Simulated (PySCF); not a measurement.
The PySCF input:
```python
from pyscf import gto, scf, dft

mol = gto.M(
    atom='''
C     0.00128034   -0.21316871   -1.07804677
Cl   -0.00067229    0.11193254    0.56607046
H     0.94272613   -0.30818573   -1.57707968
H    -0.93897920   -0.31565514   -1.57783752
''',
    basis='6-31g',
    spin=1,
    verbose=4,
    symmetry=True,
)

mf = dft.UKS(mol)
mf.xc = 'pbe0'
mf.kernel()
mf.analyze()
```

Task: Estimate the nuclear repulsion energy that PBE0/6-31G run with PySCF returns for this input.

Result: 45.9864 Eh

Task: What is the computed total energy (PBE0/6-31G)?

Result: -499.1851 Eh

Task: Predict the HOMO energy from PBE0/6-31G.

Result: -6.19 eV

Task: Give the <S^2> at the level PBE0/6-31G.

Result: 0.754

Task: Estimate the dipole moment that PBE0/6-31G returns for this input.

Result: 1.33 D

Task: What number of basis functions does PBE0/6-31G give?

Result: 26

These values belong to the state on which the SCF converged, which isn't shown to be the lowest.
